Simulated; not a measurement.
All-electron atom: Np37+ in [Kr] 4d10 4f10.

All-electron calculation, scalar-relativistic Kohn-Sham, LDA (Slater exchange, VWN5 correlation), spin-polarised, spherical densities, finite nucleus; open shells are filled with parallel spins first (spin-orbit coupling, left out, can overturn this in heavy ions); Fermi nuclear charge, rms radius 5.7436 fm. Program: a radial shooting solver on a logarithmic mesh with Libxc functionals.

Energy parts (Ry):
part                        energy
total                  -56006.1817
kinetic                 66280.5876
electron-nucleus      -136526.8511
Hartree                 15068.0372
exchange-correlation     -827.9554

Orbitals (lengths in bohr, moments of r in powers of bohr; r(max) is where P^2 peaks; r(90%) holds 90 % of the orbital's charge):
orbital  occ.  eigenvalue (Ry)       <r^4>  r(90%)      <r^2>    r(max)
1s up       1        -8839.568   1.854e-07  0.0249  0.0002543  0.007979
1s down     1        -8839.569   1.854e-07  0.0249  0.0002543  0.007979
2s up       1        -1738.483  0.00002522  0.0882   0.003791   0.04754
2s down     1        -1738.457  0.00002522  0.0882   0.003791   0.04754
2p up       3        -1457.265  0.00002314  0.0862   0.003404   0.04071
2p down     3        -1457.242  0.00002313  0.0862   0.003403   0.04071
3s up       1        -511.1317   0.0008801   0.213    0.02418    0.1345
3s down     1        -510.7170   0.0008785   0.213    0.02415    0.1345
3p up       3        -433.0982    0.001050   0.224    0.02595    0.1374
3p down     3        -432.6624    0.001048   0.223    0.02592    0.1373
3d up       5        -366.5247   0.0008062   0.210    0.02157    0.1122
3d down     5        -366.1778   0.0008037   0.210    0.02154    0.1122
4s up       1        -196.3555     0.01605   0.438     0.1066    0.2958
4s down     1        -195.7734     0.01610   0.439     0.1068    0.2958
4p up       3        -169.9538     0.02134   0.472     0.1221    0.3148
4p down     3        -169.4111     0.02142   0.472     0.1223    0.3149
4d up       5        -144.2128     0.02444   0.490     0.1280    0.3147
4d down     5        -143.6789     0.02457   0.491     0.1284    0.3148
4f up       7        -118.0437     0.02182   0.480     0.1155    0.2663
4f down     3        -117.4343     0.02204   0.481     0.1160    0.2666
5s up       0        -100.5137      0.1744   0.790     0.3600    0.5693
5s down     0        -100.2441      0.1755   0.791     0.3612    0.5701
5p up       0        -90.02171      0.2316   0.849     0.4139    0.6121
5p down     0        -89.78370      0.2333   0.850     0.4154    0.6130

The highest occupied level is 4f down at -1597.8 eV. Spin moment in Bohr magnetons: 4.

Cost: the run behind this took 0.22 s (wall time) on one thread (processor not recorded).
